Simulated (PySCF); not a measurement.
Ligand exchange on a metal centre used in film growth or etching (Hf N(CH3)2-H). Isolated molecules, 0 K electronic values unless said otherwise. One relaxed conformer stands for each flexible species; it need not be the lowest.

The HOMO–LUMO gap from two functionals at the same geometries (r2SCAN-D4/def2-SVP), both in PySCF: PBE-D3(BJ)/def2-TZVP and TPSSh-D3(BJ)/def2-TZVP. 

| species | PBE-D3(BJ)/def2-TZVP (eV) |
|---|---|
| 0 of 4 N(CH3)2 replaced by H | 3.99 |
| 2 of 4 N(CH3)2 replaced by H ([Hf(N(CH3)2)2(H)2]) | 3.81 |
| 3 of 4 N(CH3)2 replaced by H ([Hf(N(CH3)2)(H)3]) | 3.48 |
| 4 of 4 N(CH3)2 replaced by H | 4.05 |

Task: What does TPSSh-D3(BJ)/def2-TZVP give for each?

Result: 
- 0 of 4 N(CH3)2 replaced by H: 5.07
- 2 of 4 N(CH3)2 replaced by H ([Hf(N(CH3)2)2(H)2]): 4.89
- 3 of 4 N(CH3)2 replaced by H ([Hf(N(CH3)2)(H)3]): 4.60
- 4 of 4 N(CH3)2 replaced by H: 5.42
Over these rows, drawn at random from the members with no instability flagged (it was tested for open shells, ions and some series alone), PBE minus TPSSh-D3(BJ): mean -1.16 eV, from -1.37 eV to -1.08 eV.
